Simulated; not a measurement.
The radon ion Rn4+, configuration [Hg] 6p1 7p1 (not the ground configuration). All-electron calculation, Dirac Kohn-Sham, PBEsol, spin-unpolarised, spherical densities, point nucleus; open shells are shared between the two j in proportion to 2j + 1. Program: a radial shooting solver on a logarithmic mesh with Libxc functionals.

Unscreened Slater integrals over Kohn-Sham orbitals (eV). Large and small components are both included. Empty in this configuration: 6d3/2.

integral,value
"F0(7p3/2,7p3/2)",5.8999
"F2(7p3/2,7p3/2)",3.2739
"F0(7p3/2,7p1/2)",6.0673
"G2(7p3/2,7p1/2)",3.2604
"F0(7p3/2,6p3/2)",7.1488
"F2(7p3/2,6p3/2)",2.4107
"G0(7p3/2,6p3/2)",0.45844
"G2(7p3/2,6p3/2)",0.67102
"F0(7p3/2,6p1/2)",7.2566
"G2(7p3/2,6p1/2)",0.70892
"F0(7p3/2,6d3/2)",6.7750
"F2(7p3/2,6d3/2)",2.9199
"G1(7p3/2,6d3/2)",1.3056
"G3(7p3/2,6d3/2)",1.1542
"F0(7p1/2,7p1/2)",6.2620
"F0(7p1/2,6p3/2)",7.4999
"G2(7p1/2,6p3/2)",0.71124
"F0(7p1/2,6p1/2)",7.6168
"G0(7p1/2,6p1/2)",0.46751
"F0(7p1/2,6d3/2)",7.0864
"G1(7p1/2,6d3/2)",1.8997
"F0(6p3/2,6p3/2)",11.687
"F2(6p3/2,6p3/2)",6.4496
"F0(6p3/2,6p1/2)",12.192
"G2(6p3/2,6p1/2)",6.4826
"F0(6p3/2,6d3/2)",9.9448
"F2(6p3/2,6d3/2)",5.0372
"G1(6p3/2,6d3/2)",5.6887
"G3(6p3/2,6d3/2)",3.6205
"F0(6p1/2,6p1/2)",12.807
"F0(6p1/2,6d3/2)",10.202
"G1(6p1/2,6d3/2)",4.7448
"F0(6d3/2,6d3/2)",8.9134
"F2(6d3/2,6d3/2)",4.8475

The calculation behind this took 0.29 s (wall time) on one thread (processor not recorded).
